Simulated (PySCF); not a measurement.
Order these species by their calculated properties.

All species are isolated and taken at one optimised geometry, non-relativistic unless stated; the electronic structure was computed with PySCF and density fitting.

Dipoles, sizes and rotational constants follow the conformer. The torsions of the flexible species, by atom-mapped SMILES:
- `[F:1][c:2]1[cH:3][cH:4][cH:5][cH:6][c:7]1[C:8]([F:9])([F:10])[F:11]`: C6–C7–C8–F9 -120°
- `[F:1][c:2]1[cH:3][cH:4][cH:5][c:6]([C:7]([F:8])([F:9])[F:10])[cH:11]1`: C5–C6–C7–F8 -89°
- `[CH2:1]=[CH:2][c:3]1[cH:4][p-:5][cH:6][c:7]1[CH3:8]`: C1–C2–C3–C4 -2°
- `[CH3:1][CH2:2][CH2:3][Si@@H:4]([Cl:5])[C@@H:6]([CH3:7])[O:8][CH3:9]`: C1–C2–C3–Si4 68°, C2–C3–Si4–Cl5 57°, C3–Si4–C6–C7 -58°, Si4–C6–O8–C9 166°
- `[CH3:1][CH:2]([CH3:3])[O:4][Si@@H:5]([SH:6])[C:7]#[C:8][SiH3:9]`: C1–C2–O4–Si5 86°, C2–O4–Si5–S6 -176°, H–S6–Si5–O4 9°

The conformers of `F[C@@H]1CC[SiH2][SiH2][Si@@H]1P`, `F[C@H]1[SiH2]C[Si@H](P)C[SiH2]1`, `COCCOC(=O)C(=O)OC`, `F[C@H]1[SiH2]C[Si@@H](P)C[SiH2]1` and `F[C@@H]1CC[SiH2][SiH2][Si@H]1P` aren't listed.

**Question.** Rank by HOMO energy, lowest first (PBE0/pcSseg-1 at GFN2-xTB geometries).
A. `COCCOC(=O)C(=O)OC`
B. `F[C@H]1[SiH2]C[Si@H](P)C[SiH2]1`
C. `[SiH2]1[SiH2][Si@H](P)[C@H](F)CC1`
D. `Fc1ccccc1C(F)(F)F`

**Answer.** D (-7.84 eV), A (-7.65 eV), B (-7.41 eV), C (-7.27 eV).

**Question.** Rank by HOMO–LUMO gap, highest first (PBE0/pcSseg-1 at GFN2-xTB geometries).
A. `F[C@@H]1CC[SiH2][SiH2][Si@@H]1P`
B. `Fc1ccccc1C(F)(F)F`
C. `F[C@H]1[SiH2]C[Si@@H](P)C[SiH2]1`
D. `F[C@@H]1CC[SiH2][SiH2][Si@H]1P`

**Answer.** C (7.51 eV), D (6.92 eV), B (6.60 eV), A (6.49 eV).

**Question.** By how much do the two ends of that ranking differ?

**Answer.** By 1.02 eV, between `F[C@H]1[SiH2]C[Si@@H](P)C[SiH2]1` and `F[C@@H]1CC[SiH2][SiH2][Si@@H]1P`.

**Question.** Rank by smallest rotational constant, highest first (GFN2-xTB).
A. `Fc1ccccc1C(F)(F)F`
B. `C=Cc1c[p-]cc1C`
C. `C#Cc1c(C)nn(C)c1F`
D. `C([SiH3])#C[Si@H](S)OC(C)C`
E. `CCC[Si@@H](Cl)[C@@H](C)OC`
F. `Fc1cccc(C(F)(F)F)c1`

**Answer.** B (0.964 GHz), C (0.764 GHz), A (0.708 GHz), F (0.598 GHz), E (0.541 GHz), D (0.374 GHz).

**Question.** Give the two extremes of that set in cm⁻¹.

**Answer.** `CC(C)O[Si@@H](S)C#C[SiH3]`: 0.0125 cm⁻¹; `C=Cc1c[p-]cc1C`: 0.0322 cm⁻¹.

**Question.** Rank by dipole moment, lowest first (PBE0/pcSseg-1 at GFN2-xTB geometries).
A. `FC1=CC(C(F)(F)F)=CC=C1`
B. `Fc1ccccc1C(F)(F)F`
C. `CCC[Si@@H](Cl)[C@@H](C)OC`
D. `CC(C)O[Si@@H](S)C#C[SiH3]`

**Answer.** C (1.94 D), A (2.47 D), D (2.99 D), B (3.75 D).

**Question.** Give the two extremes of that set in atomic units.

**Answer.** `CCC[Si@@H](Cl)[C@@H](C)OC`: 0.76 au; `Fc1ccccc1C(F)(F)F`: 1.48 au.

Timing: 11 timed runs behind this (PBE0/pcSseg-1 NMR shielding; inputs of 15 to 24 atoms) needed 21 s to 2.6 min of wall time each (median 87 s), on one thread of Arm Neoverse N1 or Arm Neoverse V2 (where recorded). Some hosts were shared with other jobs, which can slow a run.
